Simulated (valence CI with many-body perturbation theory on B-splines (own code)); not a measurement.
## Md19+: E2, M1 decay

Computed by configuration interaction combined with many-body perturbation theory (CI+MBPT): four valence electrons over a frozen Dirac-Fock core [Xe] 4f14 5d10, a basis of 7 s, 7 p, 7 d, 7 f, 4 g, 2 h functions for each j, with the one-electron correlation potential Σ1, the two-electron term Σ2, the three-electron term Σ3, Breit, model QED; selected CI, second order for the rest, scaled by the run's own slope (own B-spline code, finite nucleus).

No measured levels were compared; by estimate terms of the open shell hold to a few per cent of their energy, and close levels can change places; configurations with another count of f electrons can be misplaced by thousands of cm⁻¹.

Lines 51 to 85 of 85 in falling wavelength, among levels below 441310 cm⁻¹, chosen from the decays that carry over 1 % of a level's rate. Wavelengths and rates use the calculated energies, so an error of 2000 cm⁻¹ moves a line at 136.9 nm by 2.7 % and its rate by three times that or more. Electric multipoles are in the length gauge, E1 and E2 with the static RPA response of the core. S is in atomic units (e²a₀⁴ for E2 and M2, e²a₀⁶ for E3), for M1 in squared Bohr magnetons. Weak lines are less certain than strong ones. Lines between different terms over intervals too small for the method are left out, as are lines whose strength nearly cancels. The highest levels of a list are the least certain.

Levels are named by their leading jj configuration (3d3/2^4 stands for four electrons in 3d with j = 3/2), which in mixed levels can hold well under half, so a name can repeat and another be missing.

| λ vac (nm) | Upper | Lower | Type | A (s⁻¹) | S (a.u.) |
| --- | --- | --- | --- | --- | --- |
| 136.9 | (5f7/2 6s^2 6p1/2) J=3 | (5f5/2 5f7/2 6s^2) J=2 | M1 | 2.74e+01 | 1.82e-02 |
| 136.9 | (5f7/2 6s^2 6p1/2) J=3 | (5f5/2 5f7/2 6s^2) J=2 | E2 | 1.22e+01 | 3.67e-01 |
| 126.8 | (5f5/2 6s^2 6p1/2) J=3 | (5f5/2^2 6s^2) J=2 | E2 | 9.09e+00 | 1.86e-01 |
| 126.8 | (5f5/2 6s^2 6p1/2) J=3 | (5f5/2^2 6s^2) J=2 | M1 | 3.02e+00 | 1.60e-03 |
| 120.4 | (5f7/2 6s^2 6p1/2) J=4 | (5f5/2 5f7/2 6s^2) J=6 | E2 | 4.11e+01 | 8.35e-01 |
| 112.1 | (5f5/2 6s^2 6p1/2) J=3 | (5f5/2^2 6s^2) J=4 | E2 | 1.01e+02 | 1.11e+00 |
| 112.1 | (5f5/2 6s^2 6p1/2) J=3 | (5f5/2^2 6s^2) J=4 | M1 | 4.88e+00 | 1.79e-03 |
| 111.5 | (5f7/2 6s^2 6p1/2) J=3 | (5f5/2 5f7/2 6s^2) J=3 | E2 | 4.04e+01 | 4.34e-01 |
| 111.0 | (5f7/2 6s^2 6p1/2) J=3 | (5f5/2 5f7/2 6s^2) J=4 | E2 | 4.14e+01 | 4.37e-01 |
| 110.2 | (5f5/2 6s^2 6p1/2) J=2 | (5f5/2^2 6s^2) J=2 | E2 | 7.51e+01 | 5.45e-01 |
| 105.9 | (5f7/2 6s^2 6p1/2) J=4 | (5f5/2 5f7/2 6s^2) J=3 | E2 | 1.51e+01 | 1.61e-01 |
| 105.5 | (5f7/2 6s^2 6p1/2) J=4 | (5f5/2 5f7/2 6s^2) J=4 | E2 | 2.81e+01 | 2.95e-01 |
| 103.9 | (5f7/2 6s^2 6p1/2) J=3 | (5f5/2 5f7/2 6s^2) J=5 | E2 | 4.72e+01 | 3.58e-01 |
| 99.06 | (5f7/2 6s^2 6p1/2) J=4 | (5f5/2 5f7/2 6s^2) J=5 | E2 | 9.81e+01 | 7.52e-01 |
| 98.92 | (5f5/2 6s^2 6p1/2) J=2 | (5f5/2^2 6s^2) J=4 | E2 | 1.46e+02 | 6.19e-01 |
| 98.04 | (6s^2 6p1/2^2) J=0 | (5f5/2 6s^2 6p1/2) J=2 | E2 | 6.74e+02 | 5.45e-01 |
| 89.24 | (5f7/2 6s^2 6p1/2) J=3 | (5f5/2^2 6s^2) J=2 | M1 | 1.10e+01 | 2.03e-03 |
| 89.24 | (5f7/2 6s^2 6p1/2) J=3 | (5f5/2^2 6s^2) J=2 | E2 | 5.23e+00 | 1.85e-02 |
| 80.81 | (6s^2 6p1/2^2) J=0 | (5f7/2^2 6s^2) J=2 | E2 | 3.03e+01 | 9.33e-03 |
| 51.88 | (6s^2 6p1/2^2) J=0 | (5f5/2^2 6s^2) J=2 | E2 | 2.52e+01 | 8.44e-04 |
| 37.04 | (5f5/2 6s^2 6p3/2) J=3 | (5f5/2 6s^2 6p1/2) J=2 | M1 | 7.46e+04 | 9.85e-01 |
| 35.95 | (5f5/2 6s^2 6p3/2) J=2 | (5f5/2 6s^2 6p1/2) J=2 | M1 | 1.34e+05 | 1.16e+00 |
| 35.76 | (5f7/2 6s^2 6p3/2) J=4 | (5f7/2 6s^2 6p1/2) J=4 | M1 | 9.62e+04 | 1.47e+00 |
| 35.73 | (5f7/2 6s^2 6p3/2) J=5 | (5f7/2 6s^2 6p1/2) J=4 | M1 | 1.85e+05 | 3.45e+00 |
| 35.48 | (5f5/2 6s^2 6p3/2) J=3 | (5f5/2 6s^2 6p1/2) J=3 | M1 | 1.05e+05 | 1.21e+00 |
| 35.44 | (5f7/2 6s^2 6p3/2) J=3 | (5f7/2 6s^2 6p1/2) J=3 | M1 | 1.40e+05 | 1.62e+00 |
| 35.16 | (5f7/2 6s^2 6p3/2) J=4 | (5f7/2 6s^2 6p1/2) J=3 | M1 | 7.18e+04 | 1.04e+00 |
| 34.90 | (5f5/2 6s^2 6p3/2) J=1 | (5f5/2 6s^2 6p1/2) J=2 | M1 | 1.77e+05 | 8.37e-01 |
| 34.04 | (5f5/2 6s^2 6p3/2) J=4 | (5f5/2 6s^2 6p1/2) J=3 | M1 | 1.78e+05 | 2.34e+00 |
| 33.55 | (5f7/2 6s^2 6p3/2) J=2 | (5f7/2 6s^2 6p1/2) J=3 | M1 | 1.92e+05 | 1.34e+00 |
| 33.51 | (5f5/2 6s^2 6p3/2) J=1 | (5f5/2 6s^2 6p1/2) J=3 | E2 | 7.66e+04 | 8.67e-01 |
| 29.51 | (5f5/2 6s^2 6p3/2) J=4 | (5f5/2 5f7/2 6s^2) J=6 | E2 | 7.00e+04 | 1.26e+00 |
| 29.34 | (5f7/2 6s^2 6p3/2) J=4 | (5f7/2^2 6s^2) J=6 | E2 | 1.27e+05 | 2.22e+00 |
| 29.17 | (5f7/2 6s^2 6p3/2) J=3 | (5f7/2^2 6s^2) J=4 | E2 | 9.19e+04 | 1.21e+00 |
| 29.00 | (5f5/2 6s^2 6p3/2) J=3 | (5f5/2 5f7/2 6s^2) J=5 | E2 | 5.99e+04 | 7.68e-01 |

The run behind this took 6.8 min on one thread of Intel Xeon at 2.3 GHz. The host was shared with other jobs, which can slow a run.
